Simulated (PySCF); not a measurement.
Substituent chemical shifts

Parent skeleton `[CH2:1]=[C:2]1[CH2:3][CH2:4][N:5]([CH3:6])[SiH2:7]1`; one hydrogen on atom 3 is replaced by X. Hydrogens on one atom are averaged.

PySCF 2.14.0 with density-fitted response routines calculation with GIAO PBE0/pcSseg-1 shieldings and GFN2-xTB structure; non-relativistic Hamiltonian, one averaged value for each set of equivalent atoms, single conformer, no solvent model.

References, each an isolated molecule treated in the same way: TMS for ¹³C, ²⁹Si, ¹H; ¹⁵N against NH3.

Parent (X = H): C1 131.7, C2 158.1, C3 41.5, C4 58.1, N5 30.9, C6 37.6, Si7 -38.0, H(C1) 6.01, H(C3) 2.72 ppm. Effects are Δδ = δ(X) − δ(H), positive for deshielding.

**Question.** Give Δδ (ppm) for X = ethynyl, CHO, CHF2, CONH2, CH2NH2, CH2F.

**Answer.** 
| X | SMILES | C1 | C2 | C3 | C4 | N5 | C6 | Si7 | H(C1) | H(C3) |
| --- | --- | --- | --- | --- | --- | --- | --- | --- | --- | --- |
| ethynyl | C#C[C@@H]1CN(C)[SiH2]C1=C | +4.1 | -2.3 | -1.9 | +6.9 | -1.6 | -0.4 | +2.5 | +0.37 | +0.96 |
| CHO | C=C1[SiH2]N(C)C[C@H]1C=O | +8.1 | -6.5 | +22.3 | -0.3 | -1.7 | -0.5 | +1.5 | +0.32 | +0.38 |
| CHF2 | C=C1[SiH2]N(C)C[C@@H]1C(F)F | +8.8 | -5.9 | +15.7 | -0.2 | -4.4 | -0.4 | +0.0 | +0.34 | +0.03 |
| CONH2 | C=C1[SiH2]N(C)C[C@H]1C(N)=O | +5.0 | -4.1 | +16.6 | +3.0 | +2.6 | -0.7 | +3.3 | +0.27 | +0.49 |
| CH2NH2 | C=C1[SiH2]N(C)C[C@@H]1CN | +1.0 | +2.9 | +13.1 | +5.8 | -4.3 | -0.2 | -0.7 | +0.02 | -0.17 |
| CH2F | C=C1[SiH2]N(C)C[C@@H]1CF | +4.3 | -1.7 | +12.3 | +0.0 | -4.6 | -0.2 | +0.4 | +0.14 | +0.15 |

**Question.** Which position responds most, and to which substituents?

**Answer.** C3: from -1.9 ppm with ethynyl to +22.3 ppm with CHO.

Experimental scales use liquid or dissolved standards, which lie at an offset from isolated NH3 (liquid NH3: subtract about 20 ppm).

Time and hardware: 7 timed runs behind this (PBE0/pcSseg-1 NMR shielding; inputs of 18 to 23 atoms) needed 43 s to 1.8 min of wall time each (median 81 s), on one thread of Arm Neoverse N1. The hosts were shared with other jobs.
